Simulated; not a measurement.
Reactions of `[F][Al]([SiH3])[SH]`.

Isolated molecules relaxed with PBE0-D4/def2-TZVP; ΔE leaves out vibrations. CCSD(T)/CBS is the MP2 limit (def2-TZVPP, def2-QZVPP) plus CCSD(T) − MP2 in def2-TZVPP, frozen cores. This one scheme is used for every species. DFT in def2-TZVPP. One conformer a species, not always the lowest. Close contacts that the SMILES don't draw, and that count in the energies: O···B 1.68 Å in `BCO`; S···Al 2.53 Å in `F[SiH]([AlH2])S`.

| reaction | ωB97M-V (kJ/mol) | HF/CBS(def2) (kJ/mol) | B2PLYP (kJ/mol) | MP2/CBS(def2) (kJ/mol) | CCSD(T)/CBS(def2) (kJ/mol) |
| --- | --- | --- | --- | --- | --- |
| `[F][Al]([SiH3])[SH]` + `C=C(O)F` → `[F][Al]([F])[SiH3]` + `C=C(O)S` | -78 | -74 | -87 | -101 | -91 |
| `[F][Al]([SiH3])[SH]` + `BCO` → `BC[O][Al]([F])[SH]` + SiH₄ | -124 | -169 | -129 | -126 | -121 |
| `[F][Al]([SiH3])[SH]` + HCl → `[F][Al]([SH])[Cl]` + SiH₄ | -154 | -170 | -153 | -161 | -150 |
| `[F][Al]([SiH3])[SH]` → `F[SiH]([AlH2])S` | 118 | 145 | 132 | 129 | 129 |
| `[F][Al]([SiH3])[SH]` + `CCS` → `CCS[SiH3]` + `[F][AlH][SH]` | -49 | -50 | -44 | -57 | -45 |
| `[F][Al]([SiH3])[SH]` + `C=CB(Cl)Cl` → `[F][Al]([SiH3])[Cl]` + `C=CB(S)Cl` | -39 | -42 | -40 | -42 | -41 |
| `[F][Al]([SiH3])[SH]` + H₂O → `[OH][Al]([F])[SiH3]` + H₂S | -28 | -36 | -32 | -23 | -24 |
| `[F][Al]([SiH3])[SH]` + `[NH2][Al]([NH2])[OH]` → `[NH2][Al]([NH2])[O][SiH3]` + `[F][AlH][SH]` | -108 | -137 | -109 | -111 | -103 |
| `[F][Al]([SiH3])[SH]` + `NBF` → `FBN[SiH3]` + `[F][AlH][SH]` | -36 | -49 | -33 | -41 | -33 |
| `[F][Al]([SiH3])[SH]` + `CC` → `C[CH2][Al]([F])[SiH3]` + H₂S | 128 | 141 | 133 | 134 | 131 |

Largest T1 diagnostic: 0.014, for `[F][Al]([F])[SiH3]`.

Wall-clock times of runs on species here (2 to 13 atoms): PBE0-D4/def2-TZVPP single point (25 runs), 0.2 to 7.5 s each; PBE0-D4/def2-TZVP vibrational analysis (22 runs), 0.8 s to 6.6 min each. They ran on 2 to 4 threads of various AMD EPYC, Arm Neoverse and Intel Xeon processors (where recorded). Some hosts were shared with other jobs. The program was a development build.
